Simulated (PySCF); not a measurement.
## Dipole moment and polarisability of `CCC[Si@H](P)O[SiH3]`

Compound: C3H13OPSi2.
Geometry (PBE0-D3(BJ)/def2-SVP, Å), atoms numbered from 1 in this order:
```
atom  x, y, z in Å
C1    -3.338   -0.363   -0.270
C2    -2.074    0.483   -0.313
C3    -0.826   -0.271    0.147
Si4    0.739    0.762    0.136
P5     1.068    1.547   -1.965
O6     2.016   -0.145    0.702
Si7    3.355   -1.010    0.254
H8    -3.543   -0.720    0.752
H9    -3.244   -1.250   -0.917
H10   -4.217    0.206   -0.609
H11   -2.213    1.382    0.312
H12   -1.919    0.861   -1.339
H13   -0.656   -1.161   -0.485
H14   -0.962   -0.655    1.175
H15    0.598    1.949    1.031
H16    2.412    1.961   -1.712
H17    1.454    0.268   -2.476
H18    2.956   -2.269   -0.447
H19    4.125   -1.354    1.482
H20    4.217   -0.206   -0.665
```

Level: PBE0/def2-SVPD (PySCF), static field, nuclei fixed, core orbitals frozen in the response. The polarisability tensor in these axes (au):

```
x   135.81  -0.82  -0.76
y    -0.82 112.05  -8.91
z    -0.76  -8.91 115.36
```

Task: Diagonalise the tensor; give its mean and Δα, where Δα² is half the sum of the squared differences of the eigenvalues.

Result: Principal values 104.60, 122.77 and 135.85 au; mean 121.07 au = 17.94 Å³ = 19.96 × 10⁻⁴⁰ C²·m²/J; Δα = 27.19 au (22 % of the mean).

Task: What is the dipole moment, and where does it point?

Result: (-0.44, -0.70, 0.08) D, 0.83 D in size, pointing from the negative to the positive side. Measured along this direction, the outermost atoms are H16 at the negative end and H9 at the positive end.

Task: Refractivity n − 1 of an ideal gas of it at 298.15 K and 1 atm, from the electronic α?

Result: N = p/kT = 2.4615 × 10¹⁹ cm⁻³, so n − 1 = 2π × N × 17.94 × 10⁻²⁴ cm³ = 2775 × 10⁻⁶ at long wavelengths.

Task: Find the Langevin capture rate constant for H3O+ (19.018 u) meeting this molecule (152.024 u), k = 2.342 × 10⁻⁹ cm³/s × √(α in Å³ / reduced mass in u).

Result: The reduced mass is 16.90 u, so k = 2.41 × 10⁻⁹ cm³/s. The formula leaves out the permanent dipole, which adds to the capture rate.

Task: Traceless (Buckingham) quadrupole moment about the centre of nuclear charge: eigenvalues?

Result: -5.64, 0.90, 4.74 D·Å. The values depend on the origin, since the dipole doesn't vanish. The electronic extent ⟨r²⟩ about the same centre is 2071 bohr², a root-mean-square distance of 2.66 Å for the 82 electrons.

Task: Estimate the molar refractivity from the static electronic polarisability.

Result: Lorentz–Lorenz: R = (4π/3)N_A α = 2.5225 cm³/(mol·Å³) × 17.94 Å³ = 45.3 cm³/mol, in the limit of long wavelengths.

Isolated species at its PBE0-D3(BJ)/def2-SVP geometry (one conformer only).

Run time: the TDDFT PBE0/def2-SVPD run behind this (20 atoms in its input) needed 8.3 min of wall time on one thread of AMD EPYC, with a peak memory of 1.1 GiB. The host was shared with other jobs.
